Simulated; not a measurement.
Polarisabilities and homonuclear dispersion coefficients (atomic units). Level of theory: scalar-relativistic Kohn-Sham, LB94 model potential, spin-unpolarised, spherical densities, finite nucleus; Fermi nuclear charge, rms radius of each element as measured or else 0.836 A^(1/3) + 0.57 fm (a radial shooting solver on a logarithmic mesh with Libxc functionals). Response by self-consistent Sternheimer equations with the Hartree and adiabatic LDA kernel, the relativistic mass of each level held fixed and spin-orbit coupling left out. For heavy and open-shell atoms this level of theory can miss by tens of per cent. "Uncoupled" leaves out the induced potential. Quadrupole and octupole values are given only where no p, d or f shell is open.

| species | configuration | alpha1 (bohr^3) | alpha1, uncoupled | C6 | recommended alpha1 |
|---|---|---|---|---|---|
| Ca | [Ar] 4s2 | 121.0 | 218.1 | 1473 | 160.8 +/- 4 |
| Sc+ | [Ar] 3d1 4s1 | 41.15 | 57.79 | 239.6 | - |
| Ti2+ | [Ar] 3d2 | 4.448 | 5.802 | 13.63 | - |
| V3+ | [Ar] 3d2 | 2.221 | 3.032 | 5.754 | - |
| Cr4+ | [Ar] 3d2 | 1.370 | 1.920 | 2.977 | - |
| Mn5+ | [Ar] 3d2 | 0.9380 | 1.334 | 1.720 | - |
| Fe6+ | [Ar] 3d2 | 0.6825 | 0.9791 | 1.067 | - |
| Co7+ | [Ar] 3d2 | 0.5170 | 0.7456 | 0.6967 | - |
| Ni8+ | [Ar] 3d2 | 0.4032 | 0.5833 | 0.4729 | - |

Recommended values: Schwerdtfeger and Nagle, table of static dipole polarisabilities (2023 update), measured or computed.

Beside tabulated values, note that spin-unpolarised runs miss the spin-polarisation part of the exchange energy of open shells.

Cost: 9 timed runs behind this took 0.25 to 0.3 s of wall time each (median 0.26 s), on one thread (processor not recorded).
